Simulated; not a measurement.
Input (CCSD(T)/aug-cc-pVDZ):

Input:
```yaml
crystal:
  periodic: [false, false, false]
  atoms:
    - {symbol: C, position_ang: [1.89810304, -0.00695638, -0.13375735]}
    - {symbol: C, position_ang: [0.71704237, -0.18849680, 0.06093693]}
    - {symbol: C, position_ang: [-0.77587317, -0.34474074, 0.26312233]}
    - {symbol: O, position_ang: [-1.51511058, 0.61783038, -0.26041654]}
    - {symbol: H, position_ang: [2.92521377, 0.18217212, -0.32181517]}
    - {symbol: H, position_ang: [-0.86507089, -0.48866269, 1.38731378]}
    - {symbol: H, position_ang: [-0.97489164, -1.39498896, -0.12397777]}
basis:
  gaussian:
    orbitals: aug-cc-pVDZ
total_charge: -1
magnetization: {spin_polarized: false}
correlation: {method: ccsd_t, electrons: outside_noble_gas}
output: {forces: true}
```

Output:

```
Functional definition: HF
integrals: 0.22 GiB planned
1188 factors; integrals over basis functions are off by at most 1.1e-3 eV
mean field: 0.43 GiB planned
mean field evaluation 1: about -5171.1537 eV, gradient 3.0e1 eV
mean field evaluation 2: about -5171.1544 eV, gradient 3.0e1 eV
mean field evaluation 4: about -5173.5324 eV, gradient 4.4e0 eV
mean field evaluation 8: about -5173.5910 eV, gradient 4.1e-4 eV
mean field evaluation 16: about -5173.5897 eV, gradient 2.3e-1 eV
mean field -5173.59099068 eV, -190.1259621215 hartree, gradient 1.7e-6 eV, S^2 0.000000; 0 other end points of the search recorded, 0 dependent functions left out
4 core orbitals not correlated
reference -5173.59099068 eV, -190.1259621215 hartree; 11, 11 occupied and 104, 104 virtual orbitals, 1188 factors
densities: 1.20 GiB planned
second order -16.85858305 eV of doubles, -0.00000000 eV of singles
coupled cluster: 0.67 GiB planned
cycle   1  -16.76738207 eV  change    9.1e-2 eV  update   1.2e-1
cycle   2  -17.24463126 eV  change   -4.8e-1 eV  update   4.3e-2
cycle   3  -17.40176265 eV  change   -1.6e-1 eV  update   2.5e-2
cycle   4  -17.41681075 eV  change   -1.5e-2 eV  update   8.4e-3
cycle   5  -17.41265489 eV  change    4.2e-3 eV  update   4.9e-3
cycle   6  -17.41390291 eV  change   -1.2e-3 eV  update   2.1e-3
cycle   7  -17.41472037 eV  change   -8.2e-4 eV  update   1.2e-3
cycle   8  -17.41456550 eV  change    1.5e-4 eV  update   6.8e-4
cycle   9  -17.41436143 eV  change    2.0e-4 eV  update   3.4e-4
cycle  10  -17.41451256 eV  change   -1.5e-4 eV  update   2.0e-4
cycle  11  -17.41448720 eV  change    2.5e-5 eV  update   9.6e-5
cycle  12  -17.41437979 eV  change    1.1e-4 eV  update   4.4e-5
cycle  13  -17.41438501 eV  change   -5.2e-6 eV  update   2.4e-5
cycle  14  -17.41437876 eV  change    6.3e-6 eV  update   1.2e-5
cycle  15  -17.41437480 eV  change    4.0e-6 eV  update   5.9e-6
cycle  16  -17.41437414 eV  change    6.6e-7 eV  update   2.8e-6
perturbative correction -0.74999106 eV, -0.0275616630 hartree
the calculation of the forces begins
Total energy: -5191.75535588 eV, -190.7934902303 hartree
Atom 0 at     1.898103    -0.006956    -0.133757 Å, force     2.466230     0.341170    -0.383814 eV/Å
Atom 1 at     0.717042    -0.188497     0.060937 Å, force    -2.488770    -0.349334     0.390348 eV/Å
Atom 2 at    -0.775873    -0.344741     0.263122 Å, force     0.356540    -0.906246     0.517570 eV/Å
Atom 3 at    -1.515111     0.617830    -0.260417 Å, force    -0.800604     0.985606    -0.532893 eV/Å
Atom 4 at     2.925214     0.182172    -0.321815 Å, force     0.609671     0.106056    -0.107905 eV/Å
Atom 5 at    -0.865071    -0.488663     1.387314 Å, force    -0.059798     0.008227     0.219848 eV/Å
Atom 6 at    -0.974892    -1.394989    -0.123978 Å, force    -0.083269    -0.185478    -0.103153 eV/Å
Dipole moment:     0.890280    -0.395115     0.172258 e Å
```
